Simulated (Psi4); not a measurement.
AlI3, charge +1, doublet, geometry from GFN2-xTB (such geometries of metal compounds can be far from the true shape) (a state made from the parent by changing its charge; the spin is typed, not shown lowest) (all electrons, no relativity).

The Psi4 input:
```
memory 2 GB

molecule mol {
1 2
Al   -0.000000   -0.000000    0.000000
I    -2.072248   -1.451916   -0.053150
I     0.006649    2.239410   -1.179022
I     2.065599   -0.787494    1.232172
}

set {
  basis sto-3g
  reference uks
  scf_type pk
  puream true
  d_convergence 1e-8
  dft_radial_points 99
  dft_spherical_points 590
}

energy('b3lyp5')
print_variables()
```

Problem. Predict the <S^2> from B3LYP5/STO-3G (Psi4).

Solution. 0.751

Problem. What total energy does B3LYP5/STO-3G give?

Solution. -20797.271120 Ha

Problem. Give the number of basis functions at the level B3LYP5/STO-3G.

Solution. 90

Problem. What nuclear repulsion energy does B3LYP5/STO-3G give?

Solution. 1449.4980 Eh

These values belong to the state on which the SCF converged, which isn't shown to be the lowest.
